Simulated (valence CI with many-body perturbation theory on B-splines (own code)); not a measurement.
# E1 line list for Db XXIV

Level of theory: configuration interaction combined with many-body perturbation theory (CI+MBPT): four valence electrons over a frozen Dirac-Fock core [Xe] 4f14 5d10, radial functions for each j: 8 s, 8 p, 9 d, 9 f, 6 g, 3 h, 2 i, with the one-electron correlation potential Σ1, the two-electron term Σ2, the three-electron term Σ3, Breit, model QED; selected CI, second order for the rest (own B-spline code, finite nucleus).

No measured spectrum was set against this ion. As an estimate, terms of the open shell hold to a few per cent of their energy, and close levels can change places; configurations with another count of f electrons can be misplaced by thousands of cm⁻¹. Core correlation moves these levels by up to 19000 cm⁻¹, and in measured spectra 5 to 20 % of such shifts remained as error; rates that hang on mixing are uncertain with them. The start configuration was taken from a lighter ion of the sequence.

Lines 151 to 198 of 198 in falling wavelength, among levels below 181810 cm⁻¹, chosen from the strongest by gf and those to the six lowest levels. Wavelengths and rates use the calculated energies, so an error of 2000 cm⁻¹ moves a line at 83.49 nm by 1.7 % and its rate by three times that or more. Electric multipoles are in the length gauge, E1 and E2 with the static RPA response of the core. Weak lines are less certain than strong ones. Lines between different terms over intervals too small for the method are left out, as are lines whose strength nearly cancels. Where a level lies close to another of its J and parity, the split of strength between their lines is uncertain. The highest levels of a list are the least certain.

Levels are named by their leading jj configuration (3d3/2^4 stands for four electrons in 3d with j = 3/2), which in mixed levels can hold well under half, so a name can repeat and another be missing. Letters in brackets count levels of one name in rising energy.

| λ vac (nm) | Upper | Lower | A (s⁻¹) | S (a.u.) with core polarisation | S without |
| --- | --- | --- | --- | --- | --- |
| 83.49 | (5f5/2^2 5f7/2 6s) J=5 [b] | (5f5/2^2 6s^2) J=4 | 2.54e+04 | 8.03e-05 | 1.16e-04 |
| 83.10 | (5f5/2 5f7/2^2 6s) J=7 [c] | (5f5/2 5f7/2 6s^2) J=6 | 7.16e+05 | 3.04e-03 | 4.47e-03 |
| 82.52 | (5f5/2 5f7/2^2 6s) J=4 [a] | (5f5/2 5f7/2 6s^2) J=5 | 9.52e+03 | 2.38e-05 | 3.56e-05 |
| 82.40 | (5f5/2 5f7/2^2 6s) J=4 [b] | (5f5/2 5f7/2 6s^2) J=3 | 2.67e+04 | 6.62e-05 | 9.85e-05 |
| 82.30 | (5f5/2 5f7/2^2 6s) J=4 [b] | (5f5/2 5f7/2 6s^2) J=4 | 1.69e+04 | 4.19e-05 | 5.86e-05 |
| 80.78 | (5f5/2^2 5f7/2 6s) J=3 [c] | (5f5/2^2 6s^2) J=2 | 1.24e+05 | 2.26e-04 | 3.29e-04 |
| 80.64 | (5f5/2 5f7/2^2 6s) J=1 [a] | (5f5/2^2 6s^2) J=0 | 1.33e+05 | 1.03e-04 | 1.56e-04 |
| 80.52 | (5f5/2 5f7/2^2 6s) J=4 [c] | (5f5/2 5f7/2 6s^2) J=3 | 3.92e+03 | 9.09e-06 | 1.40e-05 |
| 80.42 | (5f5/2 5f7/2^2 6s) J=4 [c] | (5f5/2 5f7/2 6s^2) J=4 | 9.00e+03 | 2.08e-05 | 3.22e-05 |
| 80.34 | (5f5/2 5f7/2^2 6s) J=5 [b] | (5f5/2 5f7/2 6s^2) J=4 | 2.65e+05 | 7.46e-04 | 1.11e-03 |
| 79.36 | (5f5/2 5f7/2^2 6s) J=6 [b] | (5f5/2 5f7/2 6s^2) J=5 | 7.46e+04 | 2.39e-04 | 3.45e-04 |
| 78.63 | (5f5/2^2 5f7/2 6s) J=4 [b] | (5f5/2^2 6s^2) J=4 | 1.08e+05 | 2.34e-04 | 3.49e-04 |
| 78.58 | (5f5/2^2 5f7/2 6s) J=2 [c] | (5f5/2^2 6s^2) J=2 | 2.21e+04 | 2.64e-05 | 3.65e-05 |
| 77.68 | (5f5/2^2 5f7/2 6s) J=1 [b] | (5f5/2^2 6s^2) J=2 | 3.87e+01 | 2.68e-08 | 1.35e-07 |
| 77.60 | (5f5/2 5f7/2^2 6s) J=4 [b] | (5f5/2 5f7/2 6s^2) J=5 | 1.35e+04 | 2.81e-05 | 3.99e-05 |
| 77.55 | (5f5/2 5f7/2^2 6s) J=3 [b] | (5f5/2 5f7/2 6s^2) J=3 | 4.34e+04 | 7.00e-05 | 9.70e-05 |
| 77.46 | (5f5/2 5f7/2^2 6s) J=3 [b] | (5f5/2 5f7/2 6s^2) J=4 | 9.20e+04 | 1.48e-04 | 2.16e-04 |
| 76.87 | (5f5/2 5f7/2^2 6s) J=5 [c] | (5f5/2 5f7/2 6s^2) J=4 | 7.94e+03 | 1.96e-05 | 2.73e-05 |
| 76.47 | (5f5/2^2 5f7/2 6s) J=4 [c] | (5f5/2^2 6s^2) J=4 | 2.73e+04 | 5.43e-05 | 8.13e-05 |
| 76.12 | (5f5/2^2 5f7/2 6s) J=3 [b] | (5f5/2^2 6s^2) J=4 | 7.35e+03 | 1.12e-05 | 1.80e-05 |
| 75.93 | (5f5/2 5f7/2^2 6s) J=4 [c] | (5f5/2 5f7/2 6s^2) J=5 | 6.92e+03 | 1.35e-05 | 1.85e-05 |
| 75.85 | (5f5/2 5f7/2^2 6s) J=5 [b] | (5f5/2 5f7/2 6s^2) J=5 | 1.47e+03 | 3.49e-06 | 5.82e-06 |
| 74.78 | (5f5/2 5f7/2^2 6s) J=1 [b] | (5f5/2^2 6s^2) J=0 | 2.91e+05 | 1.80e-04 | 2.69e-04 |
| 74.75 | (5f5/2^2 5f7/2 6s) J=3 [d] | (5f5/2^2 6s^2) J=2 | 1.59e+05 | 2.29e-04 | 3.30e-04 |
| 74.72 | (5f5/2 5f7/2^2 6s) J=2 [b] | (5f5/2 5f7/2 6s^2) J=3 | 1.79e+05 | 1.84e-04 | 2.68e-04 |
| 73.43 | (5f5/2 5f7/2^2 6s) J=6 [c] | (5f5/2 5f7/2 6s^2) J=5 | 6.66e+05 | 1.69e-03 | 2.50e-03 |
| 73.37 | (5f5/2^2 5f7/2 6s) J=3 [c] | (5f5/2^2 6s^2) J=4 | 2.17e+04 | 2.96e-05 | 4.42e-05 |
| 72.75 | (5f5/2 5f7/2^2 6s) J=5 [c] | (5f5/2 5f7/2 6s^2) J=5 | 3.02e+05 | 6.31e-04 | 9.30e-04 |
| 72.72 | (5f5/2^2 5f7/2 6s) J=1 [c] | (5f5/2^2 6s^2) J=2 | 1.43e+06 | 8.13e-04 | 1.19e-03 |
| 72.30 | (5f5/2^2 5f7/2 6s) J=2 [d] | (5f5/2^2 6s^2) J=2 | 7.87e+04 | 7.34e-05 | 1.12e-04 |
| 71.18 | (5f5/2^2 5f7/2 6s) J=5 [c] | (5f5/2^2 6s^2) J=4 | 1.86e+05 | 3.64e-04 | 5.37e-04 |
| 68.36 | (5f5/2^2 5f7/2 6s) J=3 [d] | (5f5/2^2 6s^2) J=4 | 5.80e+04 | 6.40e-05 | 9.07e-05 |
| 67.07 | (5f5/2^2 5f7/2 6s) J=5 [d] | (5f5/2^2 6s^2) J=4 | 1.99e+05 | 3.26e-04 | 4.70e-04 |
| 65.33 | (5f5/2 5f7/2^2 6s) J=2 [a] | (5f5/2^2 6s^2) J=2 | 2.81e+02 | 1.93e-07 | 2.40e-07 |
| 65.28 | (5f5/2 5f7/2^2 6s) J=3 [a] | (5f5/2^2 6s^2) J=2 | 2.24e+05 | 2.15e-04 | 3.20e-04 |
| 64.63 | (5f5/2^2 5f7/2 6s) J=4 [d] | (5f5/2^2 6s^2) J=4 | 4.44e+05 | 5.33e-04 | 7.74e-04 |
| 63.41 | (5f5/2 5f7/2^2 6s) J=5 [a] | (5f5/2^2 6s^2) J=4 | 2.67e+04 | 3.70e-05 | 5.49e-05 |
| 62.84 | (5f5/2 5f7/2^2 6s) J=1 [a] | (5f5/2^2 6s^2) J=2 | 2.86e+05 | 1.05e-04 | 1.58e-04 |
| 62.57 | (5f5/2 5f7/2^2 6s) J=4 [a] | (5f5/2^2 6s^2) J=4 | 2.38e+04 | 2.59e-05 | 3.95e-05 |
| 61.50 | (5f5/2 5f7/2^2 6s) J=3 [b] | (5f5/2^2 6s^2) J=2 | 6.00e+04 | 4.83e-05 | 7.19e-05 |
| 60.35 | (5f5/2 5f7/2^2 6s) J=3 [a] | (5f5/2^2 6s^2) J=4 | 1.89e+05 | 1.43e-04 | 2.12e-04 |
| 59.71 | (5f5/2 5f7/2^2 6s) J=2 [b] | (5f5/2^2 6s^2) J=2 | 3.10e+05 | 1.63e-04 | 2.42e-04 |
| 59.70 | (5f5/2 5f7/2^2 6s) J=4 [b] | (5f5/2^2 6s^2) J=4 | 1.27e+05 | 1.20e-04 | 1.77e-04 |
| 59.23 | (5f5/2 5f7/2^2 6s) J=1 [b] | (5f5/2^2 6s^2) J=2 | 2.36e+05 | 7.25e-05 | 1.09e-04 |
| 58.70 | (5f5/2 5f7/2^2 6s) J=4 [c] | (5f5/2^2 6s^2) J=4 | 1.35e+05 | 1.21e-04 | 1.83e-04 |
| 58.66 | (5f5/2 5f7/2^2 6s) J=5 [b] | (5f5/2^2 6s^2) J=4 | 2.28e+03 | 2.50e-06 | 3.66e-06 |
| 57.11 | (5f5/2 5f7/2^2 6s) J=3 [b] | (5f5/2^2 6s^2) J=4 | 1.06e+05 | 6.85e-05 | 1.01e-04 |
| 56.79 | (5f5/2 5f7/2^2 6s) J=5 [c] | (5f5/2^2 6s^2) J=4 | 1.87e+05 | 1.86e-04 | 2.80e-04 |

Cost: the calculation behind this took 7.5 min on one thread of Arm Neoverse V1. The host was shared with other jobs, which can slow a run.
